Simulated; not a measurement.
All-electron atom: the caesium ion Cs2+ in [Kr] 4d10 5p5 6p2 (not the ground configuration).

All-electron calculation, Dirac Kohn-Sham, LDA (Slater exchange, Perdew-Wang correlation), spin-unpolarised, spherical densities, finite nucleus; open shells fill j = l - 1/2 first; Fermi nuclear charge, rms radius 4.8041 fm. Program: a radial shooting solver on a logarithmic mesh with Libxc functionals.

Energy parts (eV):
total: -211708.55
kinetic: 225376.78
electron-nucleus: -513373.51
Hartree: 81331.31
exchange-correlation: -5043.13

Orbitals (lengths in bohr, moments of r in powers of bohr; r(90%) holds 90 % of the orbital's charge):
orbital  occ.  eigenvalue (eV)   <1/r>  r(90%)      <r^2>
1s1/2       2        -35762.38   59.34  0.0470  0.0009266
2s1/2       2        -5635.769   13.91   0.173    0.01480
2p1/2       2        -5306.712   13.90   0.154    0.01089
2p3/2       4        -4954.902   12.73   0.162    0.01217
3s1/2       2        -1196.433   4.981   0.440     0.1024
3p1/2       2        -1058.642   4.897   0.435    0.09706
3p3/2       4        -991.2458   4.607   0.451     0.1049
3d3/2       4        -748.0909   4.469   0.426    0.08719
3d5/2       6        -733.7649   4.394   0.431    0.08945
4s1/2       2        -250.8449   2.040   1.000     0.5444
4p1/2       2        -201.3129   1.934    1.05     0.5894
4p3/2       4        -187.3941   1.839    1.09     0.6352
4d3/2       4        -106.5688   1.609    1.25     0.7919
4d5/2       6        -104.2432   1.586    1.26     0.8113
5s1/2       0         -53.6271  0.8114    2.34      2.997
5p1/2       2         -40.0455  0.7243    2.62      3.713
5p3/2       3         -37.8399  0.6944    2.72      3.991
5d3/2       0         -19.2832  0.5134    3.73      7.228
5d5/2       0         -19.0292  0.5076    3.77      7.382
6p1/2       2         -12.8077  0.3099    5.86      19.23
6p3/2       0         -12.3577  0.3008    6.02      20.32

The highest occupied level is 6p1/2 at -12.808 eV. The configuration is held as typed, so some empty levels lie below it. Summed over all electrons, <r^2> = 72.51 bohr^2, which gives a Langevin (diamagnetic) susceptibility term of -57.4 x 10^-6 cm^3/mol.

The calculation behind this took 0.11 s on one thread (processor not recorded).
